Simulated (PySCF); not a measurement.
# Computed vibrations of Dy(CH3)3

Dy(CH3)3 (singlet in the valence; each metal's 4f electrons, 9 of them, lie in its core potential, out of spins and levels). PySCF 2.14.0, RKS PBE0, Dy lcecp-1-SVP with ECP55, C def2-SVP, H def2-SVP; non-relativistic Hamiltonian with scalar-relativistic core potentials where named; density fitting; no spin-orbit coupling. Central differences of gradients.

```xyz
13

Dy    0.0000    0.0000    0.0000
C     2.3903   -0.0133    0.0000
H     2.8196    0.5122   -0.8776
H     2.8196    0.5122    0.8776
H     2.8464   -1.0226    0.0000
C    -1.1836    2.0767    0.0000
H    -1.8533    2.1857   -0.8776
H    -1.8533    2.1857    0.8776
H    -0.5376    2.9763    0.0000
C    -1.2067   -2.0634    0.0000
H    -0.9662   -2.6979   -0.8776
H    -0.9662   -2.6979    0.8776
H    -2.3088   -1.9537    0.0000
```

Run from Python with OMP_NUM_THREADS=2. Where DIIS fails, smearing, a level shift and second-order steps follow.
It took 2.3 min on 2 threads of Arm Neoverse V1 (shared host).

**Question.** What are the harmonic wavenumbers and infrared intensities?

**Answer.** Modes are labelled in C3h; negative numbers are unstable modes, those under 60 cm⁻¹ near the noise; a finer grid moves soft modes by up to 10 cm⁻¹.
```json
{"cm⁻¹": "-80", "km/mol": "–", "symmetry": "a''"}
{"cm⁻¹": "-63", "km/mol": "–", "symmetry": "e''"}
{"cm⁻¹": "-63", "km/mol": "–", "symmetry": "e''"}
{"cm⁻¹": "-52", "km/mol": "–", "symmetry": "a''"}
{"cm⁻¹": "97", "km/mol": "0.6", "symmetry": "e'"}
{"cm⁻¹": "97", "km/mol": "0.6", "symmetry": "e'"}
{"cm⁻¹": "343", "km/mol": "0.0", "symmetry": "a'"}
{"cm⁻¹": "343", "km/mol": "0.0", "symmetry": "e''"}
{"cm⁻¹": "343", "km/mol": "0.0", "symmetry": "e''"}
{"cm⁻¹": "352", "km/mol": "156.1", "symmetry": "a''"}
{"cm⁻¹": "391", "km/mol": "48.3", "symmetry": "e'"}
{"cm⁻¹": "391", "km/mol": "48.3", "symmetry": "e'"}
{"cm⁻¹": "424", "km/mol": "0.0", "symmetry": "a'"}
{"cm⁻¹": "493", "km/mol": "93.6", "symmetry": "e'"}
{"cm⁻¹": "493", "km/mol": "93.6", "symmetry": "e'"}
{"cm⁻¹": "1152", "km/mol": "25.4", "symmetry": "e'"}
{"cm⁻¹": "1152", "km/mol": "25.4", "symmetry": "e'"}
{"cm⁻¹": "1155", "km/mol": "0.0", "symmetry": "a'"}
{"cm⁻¹": "1405", "km/mol": "3.9", "symmetry": "e'"}
{"cm⁻¹": "1405", "km/mol": "3.9", "symmetry": "e'"}
{"cm⁻¹": "1405", "km/mol": "0.0", "symmetry": "a'"}
{"cm⁻¹": "1407", "km/mol": "2.0", "symmetry": "a''"}
{"cm⁻¹": "1409", "km/mol": "0.0", "symmetry": "e''"}
{"cm⁻¹": "1409", "km/mol": "0.0", "symmetry": "e''"}
{"cm⁻¹": "2988", "km/mol": "10.6", "symmetry": "e'"}
{"cm⁻¹": "2988", "km/mol": "10.6", "symmetry": "e'"}
{"cm⁻¹": "2990", "km/mol": "0.0", "symmetry": "a'"}
{"cm⁻¹": "3070", "km/mol": "0.0", "symmetry": "e''"}
{"cm⁻¹": "3070", "km/mol": "0.0", "symmetry": "e''"}
{"cm⁻¹": "3071", "km/mol": "71.1", "symmetry": "a''"}
{"cm⁻¹": "3088", "km/mol": "0.0", "symmetry": "a'"}
{"cm⁻¹": "3088", "km/mol": "29.9", "symmetry": "e'"}
{"cm⁻¹": "3088", "km/mol": "29.9", "symmetry": "e'"}
```

**Question.** Is this a minimum?

**Answer.** No: 4 unstable; the lowest moves the atoms so:
```
Dy   0.00  0.00 -0.03
C    0.00  0.00  0.12
H    0.01 -0.27 -0.04
H   -0.01  0.27 -0.04
H    0.00  0.00  0.42
C    0.00  0.00  0.12
H    0.22  0.15 -0.04
H   -0.22 -0.15 -0.04
H    0.00  0.00  0.42
C    0.00  0.00  0.12
H   -0.24  0.12 -0.04
H    0.24 -0.12 -0.04
H    0.00  0.00  0.42
```

An lcecp potential fixes the number of 4f electrons, so in runs with it no electron can move into or out of that shell.
